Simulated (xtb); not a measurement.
C₅H₆O₂, SMILES C#C[C@H]1O[C@@H](C)O1. All values are semi-empirical tight-binding results from xtb (GFN2-xTB unless named), good for trends rather than for accurate numbers. Geometry optimised at GFN2-xTB. The structure was generated by enumeration; whether it is a known compound was not checked.

Optimised geometry:

```xyz
13

C     -0.8100     2.6072     0.0000
C     -0.0288     1.7003     0.0000
C      0.8394     0.5341     0.0000
O      0.5566    -0.4063     1.0266
C      0.2454    -1.3368     0.0000
C     -1.1933    -1.8098     0.0000
O      0.5566    -0.4063    -1.0266
H     -1.4595     3.4319     0.0000
H      1.8968     0.8487     0.0000
H      0.9457    -2.1875     0.0000
H     -1.3730    -2.4064    -0.8895
H     -1.3730    -2.4064     0.8895
H     -1.8581    -0.9493     0.0000
```
Charge 0, spin multiplicity 1.

Computed properties:
The point group as xtb finds it is Cs, the orbital gap is 5.70 eV and the dipole moment comes out as 0.73 D. The zero-point energy is 61.0 kcal/mol and the G − E(el) at 298.15 K (modified RRHO) is 41.3 kcal/mol. The static polarisability (D4 model) is 62.6 bohr³ and the solvation energy, GFN2-xTB/ALPB(water) comes out as -2.7 kcal/mol. The solvation energy, GFN2-xTB/ALPB(thf) is -7.6 kcal/mol.

### Question
Give the IR lines (harmonic; lines under 4 % of the strongest left out, lines within 3 cm⁻¹ merged). (Estimate from the structure and the level; the computed values follow.)

### Answer
ν (cm⁻¹): 508 (w), 653 (w), 677 (w), 811 (w), 919 (w), 941 (w), 1025 (m), 1081 (w), 1105 (w), 1113 (vs), 1165 (m), 1169 (w), 1224 (m), 1291 (m), 1336 (w), 1384 (w), 2822 (m), 2847 (m), 3051 (w), 3056 (w) (against the strongest line: vs over 80 %, s over 45 %, m over 15 %, w over 4 %, vw less)

Computed atomic charges and the Wiberg bond orders between heavy atoms:
charges (e) C1 -0.07, C2 -0.03, C3 0.28, O4 -0.34, C5 0.27, C6 -0.13, O7 -0.34, H8 0.10, H9 0.05, H10 0.03, H11 0.06, H12 0.06, H13 0.07. Bond orders C1–C2 2.91, C2–C3 1.02, C3–O4 0.95, O4–C5 0.95, C5–C6 1.00, C3–O7 0.95, C5–O7 0.95.
